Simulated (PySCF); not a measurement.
Gas-phase reaction: 2 GaH(CH₃)₂ = 2 GaH₃ + C₄H₈ (1-butene)

Energies from PySCF, thermal terms from the rigid-rotor harmonic-oscillator model, ideal gas at 1 bar. S°(298 K) at PBE0/def2-TZVP differs from the NASA 1993 table for C₄H₈ (1-butene) (-15 J/mol/K); whether the harmonic model or the table's entry is off was not settled. † marks an energy on the PBE0/def2-TZVP geometry and frequencies; other levels use their own. MP2 freezes the core. 6-31G* has spherical d functions here. All species are closed-shell singlets. B3LYP is the form with VWN-RPA correlation. Ga: all electrons, no relativistic terms. Methyl groups turn as free rotors in GaH(CH₃)₂. GaH(CH₃)₂, GaH₃: computed as isolated molecules; such fragments, hydroxides, amides, oligomers or adducts are transient or little studied in the gas. MP2 isn't extrapolated to the basis-set limit; its ΔH°(298 K) is 198.0 kJ in def2-SVP and 238.4 kJ in def2-TZVPP. The harmonic model lacks anharmonicity and excited electronic states, which grow with temperature; levels with a mode under 35 cm⁻¹ are left out. Internal rotation in C₄H₈ (1-butene) is treated as a harmonic vibration of one conformer, which makes the entropy rough.

ΔH° and ΔS° at 298 K: B3LYP/6-31G* 190 kJ, 91 J/K; BLYP/def2-TZVP† 187 kJ, 90 J/K; MP2/def2-SVP† 198 kJ, 90 J/K; PBE0/def2-QZVP† 218 kJ, 90 J/K; PBE0/def2-SVP† 205 kJ, 90 J/K.

**Question.** With the heat capacities included, give log10 K (1 bar) at 500, 1000, 1600, 1800, 2000 K from B3LYP/6-31G*, BLYP/def2-TZVP†, MP2/def2-SVP†, PBE0/def2-QZVP†, PBE0/def2-SVP†.

**Answer.** 
| T (K) | B3LYP/6-31G* | BLYP/def2-TZVP† | MP2/def2-SVP† | PBE0/def2-QZVP† | PBE0/def2-SVP† |
|---|---|---|---|---|---|
| 500 | -15.1 | -14.8 | -16.0 | -18.1 | -16.7 |
| 1000 | -5.2 | -5.1 | -5.7 | -6.8 | -6.1 |
| 1600 | -1.4 | -1.4 | -1.8 | -2.4 | -2.0 |
| 1800 | -0.6 | -0.7 | -1.0 | -1.6 | -1.2 |
| 2000 | -0.1 | -0.1 | -0.4 | -1.0 | -0.6 |
